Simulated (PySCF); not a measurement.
Al(Me)(OH)2(SH2) (CH7AlO2S), SMILES S.[OH][Al]([CH3])[OH] (of its parts, which are bonded in the computed structure), neutral, multiplicity 1.

Coordinates come from a r2SCAN-D4/def2-SVP optimisation. The structure was generated by enumeration; whether it is a known compound was not checked. Other conformers were not sampled.

Vertical ionisation energy (IE) and electron affinity (EA) in eV. Rows of orbital energies are one-electron estimates. Where ΔSCF, EOM or ADC give a negative EA the extra electron is unbound and the value depends on the basis.

| level | IE | EA |
|---|---|---|
| −ε(HOMO), −ε(LUMO), ωB97X/def2-TZVP (PySCF) | … | … |
| −ε(HOMO), −ε(LUMO), PBE/def2-TZVP (PySCF) | 6.26 | 1.06 |

What belongs in the gaps? (An estimate is asked for; the answer gives what the named calculation found.)


- −ε(HOMO), −ε(LUMO), ωB97X/def2-TZVP (PySCF), IE: 10.07
- −ε(HOMO), −ε(LUMO), ωB97X/def2-TZVP (PySCF), EA: -2.12
